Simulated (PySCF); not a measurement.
**The third ionisation energy along the halogens**

Calculated with PySCF 2.14 from differences of total energies of unrestricted determinants, without spin-orbit coupling. Values in eV. The last column holds reference values (NIST; (s) semi-empirical, (t) theoretical, else measured). Unmarked ones compare directly (S terms, centres of terms, or small fine structure); those marked * lie between the lowest fine-structure levels and include a spin-orbit shift.

```
                         element                                   configurations     UHF  MP2 (valence and next inner shell)  MP2 (valence)  CCSD (valence)     LDA    PBE0           reference
 F (ANO-RCC-VTZP, spin-free X2C)                      [He] 2s2 2p3 → [He] 2s2 2p2  62.221                              62.796         62.783          62.561  63.185  62.926        62.708 (s) *
Cl (ANO-RCC-VTZP, spin-free X2C)                      [Ne] 3s2 3p3 → [Ne] 3s2 3p2  38.969                              39.610         39.613          39.548  39.667  39.668   39.8 ± 0.11 (s) *
Br (ANO-RCC-VTZP, spin-free X2C)            [Ar] 3d10 4s2 4p3 → [Ar] 3d10 4s2 4p2  34.661                              35.261         35.176             n/a  35.317  35.243    34.871 ± 0.019 *
 I (ANO-RCC-VTZP, spin-free X2C)            [Kr] 4d10 5s2 5p3 → [Kr] 4d10 5s2 5p2  29.907                              30.598         30.351          30.341  30.540  30.441     29.57 ± 0.025 *
At (ANO-RCC-VTZP, spin-free X2C)  [Xe] 4f14 5d10 6s2 6p3 → [Xe] 4f14 5d10 6s2 6p2  28.266                              28.941         28.647          28.658  28.890  28.770  26.58 ± 0.05 (s) *
```

For At a determinant mixes LS terms or the coupling is close to jj, so these rows are model values.

"Valence" correlates the outer s and p shells and, in groups 3 to 12 and the f block, the outer d or f shell, open or full, or the next shell where the ion has no valence electron left; the wider scheme adds the next inner shell.
